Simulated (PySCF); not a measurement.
A side-by-side comparison of computed properties.

First species: Ti(SMe)Me3, C₄H₁₂STi (singlet state).
Geometry (PBE0-D3(BJ)/def2-SVP, Å), atoms numbered from 1 in this order:
```
atom  x, y, z in Å
Ti1   -0.2530   -0.3961   -0.1031
S2    -0.1838   -0.5559    2.1710
C3     0.7625    0.9983    2.3470
H4     1.7290    0.7839    2.8230
H5     0.1929    1.6999    2.9714
H6     0.9599    1.4871    1.3786
C7     1.6389   -0.3350   -0.9033
H8     2.1388    0.6353   -0.7479
H9     1.5490   -0.5218   -1.9886
H10    2.2505   -1.1334   -0.4488
C11   -1.2107    1.3184   -0.7131
H12   -1.4142    1.2169   -1.7945
H13   -0.6120    2.2292   -0.5472
H14   -2.1684    1.4126   -0.1729
C15   -1.2258   -1.9865   -0.9387
H16   -2.2467   -2.0488   -0.5224
H17   -0.6763   -2.9134   -0.6979
H18   -1.2870   -1.8738   -2.0349
```

Second species: C7H11BO.
Atom-mapped SMILES: `[CH:1]#[C:2][C@H:3]1[CH2:4][CH2:5][CH2:6][B:7]1[O:8][CH3:9]` (hydrogens: H10 on C1; H11 on C3; H12, H13 on C4; H14, H15 on C5; H16, H17 on C6; H18, H19, H20 on C9)

Levels: CAM-B3LYP/def2-SVPD for HOMO energy, LUMO energy, HOMO–LUMO gap and static isotropic polarisability; TDDFT CAM-B3LYP/def2-SVPD for lowest singlet excitation; TDA CAM-B3LYP/def2-SVPD for lowest triplet excitation (Tamm–Dancoff). Geometries: PBE0-D3(BJ)/def2-SVP. Each species is one conformer at its optimised geometry, gas phase, non-relativistic unless stated. Electronic properties by PySCF.

Values for the first species:

```
HOMO energy                              : -8.25 eV
LUMO energy                              : -0.74 eV
HOMO–LUMO gap                            : 7.51 eV
Lowest singlet excitation                : 3.59 eV
Lowest triplet excitation (Tamm–Dancoff) : 3.31 eV
Static isotropic polarisability          : 116.0 au
```

(1) Estimate the same properties for the second species, and the change in each.

Answers

(1) 
| property | first | second | second less first |
| --- | --- | --- | --- |
| HOMO energy | -8.25 eV | -8.36 eV | -0.11 eV |
| LUMO energy | -0.74 eV | 0.95 eV | +1.69 eV |
| HOMO–LUMO gap | 7.51 eV | 9.31 eV | +1.80 eV |
| lowest singlet excitation | 3.59 eV | 5.95 eV | +2.36 eV |
| lowest triplet excitation (Tamm–Dancoff) | 3.31 eV | 5.08 eV | +1.77 eV |
| static isotropic polarisability | 116.0 au | 95.4 au | -20.6 au |

On the first: S1 lies 3.92 eV below the HOMO–LUMO gap. The vertical singlet–triplet gap S1 − T1 is 0.28 eV (TDDFT singlet less Tamm–Dancoff triplet).

On the second: In wavenumbers S1 is 48000 cm⁻¹ (1 eV = 8065.54 cm⁻¹). The polarisability is 14.14 Å³ as a volume (1 au = 0.148185 Å³), or 1.45 au for each of the 66 electrons.

Of two timed runs behind this (TDDFT CAM-B3LYP/def2-SVPD; inputs of 18 to 20 atoms), the shorter took 87 s of wall time and the longer 8.6 min, on one thread of Arm Neoverse N1 or Arm Neoverse V2. The hosts were shared with other jobs, which can slow a run.
